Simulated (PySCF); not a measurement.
Constitutional and geometric isomers with formula CH4OSi2. Isolated molecules, 0 K electronic values unless said otherwise. One relaxed conformer stands for each flexible species; it need not be the lowest. Strings in code marks are SMILES. All members: neutral, multiplicity 1. Level: PBE-D3(BJ)/def2-TZVP // B3LYP-D3(BJ)/def2-TZVP (PySCF). Delta-SCF ions had no search for a lower state.  The removal energy is E(N − 1 electrons) − E(N electrons) at the parent's geometry; ε(HOMO) is measured against the vacuum level.

| species | −ε(HOMO) (eV) | vertical ionisation energy (Delta-SCF) (eV) |
|---|---|---|
| `C1=[SiH][SiH2]O1` | 5.34 | 8.22 |
| `[SiH3]C1=[SiH]O1` | 5.58 | 8.55 |
| `[SiH2]=[Si]1CO1` | 5.70 | 8.42 |
| `O=C=[SiH][SiH3]` | 5.86 | withheld |
| `O=[Si]1C[SiH2]1` | 5.96 | 8.94 |
| `C=[SiH][SiH]=O` (C–Si–Si–O torsion 180°) | 6.43 | 9.18 |

**Question.** Fit vertical ionisation energy (Delta-SCF) = a + b·x to the 5 complete rows by least squares, with x = −ε(HOMO) in eV. Give a, b and the rms residual, and predict the withheld value.

**Answer.** Means of the 5 rows: x̄ = 5.802, ȳ = 8.662 eV. Σ(x − x̄)² = 0.69248 and Σ(x − x̄)(y − ȳ) = 0.62298, so b = 0.900 and a = ȳ − b·x̄ = 3.440 eV. The rms residual is 0.102 eV. At x = 5.86 the line gives 8.71 eV. The run for `O=C=[SiH][SiH3]` gave 8.68 eV, so the line is off by 0.03 eV, within twice the rms residual.

Codes: PySCF.
